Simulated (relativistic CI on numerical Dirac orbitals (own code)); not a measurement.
# Forbidden transitions in Md LXXXIV

Method of calculation: Dirac-Coulomb-Breit CI, KLI orbitals optimised for each configuration, a model potential for QED, unscaled Slater integrals (own radial code, finite nucleus).

Configuration list (outside the closed core [Ne]): 3s2 3p6, 3s2 3p5 3d, 3s 3p6 3d, 3s2 3p5 4s, 3s2 3p5 4p, 3s2 3p5 4d, 3s2 3p5 4f, 3s 3p6 4s, 3p6 3d2, 3p5 3d3, 3p5 3d2 4s, 3p5 3d2 4p, 3p5 3d2 4d, 3p5 3d2 4f, 3p6 3d 4s, 3p5 3d 4s2, 3p5 3d 4s 4p, 3p5 3d 4s 4d, 3p5 3d 4s 4f. Double excitations out of closed p, d and f shells are left out; levels of such configurations are missing from the list, as are those of other unlisted configurations, and high levels can miss mixing partners.

```tsv
λ vac (Å)	Lower	Upper	Type	A (s⁻¹)	gf	Branching (%)
2.3397	3s2 3p5 3d 3D°_2 [5]	3s2 3p5 4d 3P°_0 [61]	E2	3.90e+11	3.20e-04	3.9
2.8312	3s2 3p5 3d 3P°_0 [2]	3s2 3p5 4s 3P°_2 [18]	E2	2.36e+10	1.42e-04	4.5
2.8434	3s2 3p5 3d 3P°_1 [3]	3s2 3p5 4s 3P°_2 [18]	E2	6.52e+10	3.95e-04	12.4
2.8446	3s2 3p5 3d 3F°_3 [4]	3s2 3p5 4s 3P°_2 [18]	E2	6.43e+10	3.90e-04	12.2
2.8494	3s2 3p5 3d 3D°_2 [5]	3s2 3p5 4s 3P°_2 [18]	E2	7.99e+10	4.86e-04	15.2
3.0693	3s2 3p5 3d 3F°_4 [6]	3s2 3p5 4s 3P°_2 [18]	E2	1.79e+11	1.26e-03	33.9
3.0763	3s2 3p5 3d 1D°_2 [7]	3s2 3p5 4s 3P°_2 [18]	E2	2.84e+10	2.01e-04	5.4
3.0886	3s2 3p5 3d 3D°_3 [8]	3s2 3p5 4s 3P°_2 [18]	E2	7.92e+10	5.67e-04	15.0
4.4706	3s 3p6 3d 1D_2 [17]	3p6 3d2 1S_0 [48]	E2	6.01e+10	1.80e-04	n/a
4.4890	3s 3p6 3d 3D_1 [14]	3p6 3d2 3P_1 [27]	E2	2.63e+10	2.38e-04	n/a
4.4955	3s 3p6 3d 3D_3 [16]	3p6 3d2 1D_2 [34]	E2	1.19e+10	1.80e-04	n/a
4.5041	3s 3p6 3d 3D_1 [14]	3p6 3d2 3P_2 [25]	E2	1.92e+10	2.92e-04	n/a
4.5161	3s 3p6 3d 3D_2 [15]	3p6 3d2 1G_4 [26]	E2	2.60e+10	7.16e-04	n/a
4.5204	3s 3p6 3d 3D_3 [16]	3p6 3d2 3F_4 [32]	E2	3.62e+10	9.98e-04	n/a
4.5310	3s 3p6 3d 3D_1 [14]	3p6 3d2 3F_3 [24]	E2	1.11e+10	2.40e-04	n/a
4.5320	3s 3p6 3d 1D_2 [17]	3p6 3d2 1D_2 [34]	E2	4.49e+10	6.91e-04	n/a
4.5500	3s 3p6 3d 3D_2 [15]	3p6 3d2 3F_3 [24]	E2	1.76e+10	3.83e-04	n/a
4.5573	3s 3p6 3d 1D_2 [17]	3p6 3d2 3F_4 [32]	E2	1.92e+10	5.39e-04	n/a
5.1077	3s 3p6 3d 3D_3 [16]	3p6 3d2 1G_4 [26]	E2	5.43e+09	1.91e-04	n/a
5.1164	3s 3p6 3d 3D_3 [16]	3p6 3d2 3P_2 [25]	E2	1.10e+10	2.16e-04	n/a
5.1511	3s 3p6 3d 3D_3 [16]	3p6 3d2 3F_3 [24]	E2	8.09e+09	2.25e-04	n/a
5.1548	3s 3p6 3d 1D_2 [17]	3p6 3d2 1G_4 [26]	E2	9.22e+09	3.30e-04	n/a
5.1635	3s 3p6 3d 3D_2 [15]	3p6 3d2 3F_2 [20]	E2	1.84e+10	3.67e-04	n/a
7.4605	3s2 3p5 3d 3F°_4 [6]	3s2 3p5 3d 3F°_3 [13]	M1	2.43e+10	1.42e-03	56.9
7.5345	3s2 3p5 3d 1D°_2 [7]	3s2 3p5 3d 3P°_2 [12]	M1	1.45e+10	6.18e-04	34.3
7.5588	3s2 3p5 3d 3F°_3 [4]	3s2 3p5 3d 3F°_2 [10]	M1	2.59e+10	1.11e-03	61.9
7.5756	3s2 3p5 3d 3D°_3 [8]	3s2 3p5 3d 3F°_3 [13]	M1	1.03e+10	6.19e-04	24.1
7.5926	3s2 3p5 3d 3D°_2 [5]	3s2 3p5 3d 3F°_2 [10]	M1	9.19e+09	3.97e-04	22.0
7.6090	3s2 3p5 3d 3D°_3 [8]	3s2 3p5 3d 3P°_2 [12]	M1	1.15e+10	4.97e-04	27.1
7.8194	3s2 3p5 3d 1P°_1 [9]	3s2 3p5 3d 3P°_2 [12]	M1	1.11e+10	5.07e-04	26.1
```

Terms are leading LS components. Brackets give the number of a level in order of energy, since labels repeat. The list gives strong lines, with weight on those to low levels, among the lowest 200 of 1944 levels, so that lines to higher ones, which can be the strongest, are missing. Levels whose partners in the same complex of configurations lie outside the list can be far off, and so can their lines. Rates are taken at the computed energies, electric ones in the length gauge.

At this charge energies of transitions that change n are usually good to better than 1 %, and those within a shell (Δn = 0) to a few per cent.

(1) From the table, what is the radiative lifetime of 3s2 3p5 4s 3P°_2?

Results:

(1) The listed rates from this level add up to about 5.19e+11 s⁻¹, 99 % of its decay; with all channels τ = 1.90e-12 s.

LS names give the leading component of a level, which can be under half, so a name can repeat, a term be missing and a line seem to break the LS rules.

Time and hardware: the calculation behind this took 1.1 s of wall time on one thread of Intel Xeon 6975P-C (Granite Rapids). The host was shared with other jobs, which can slow a run.
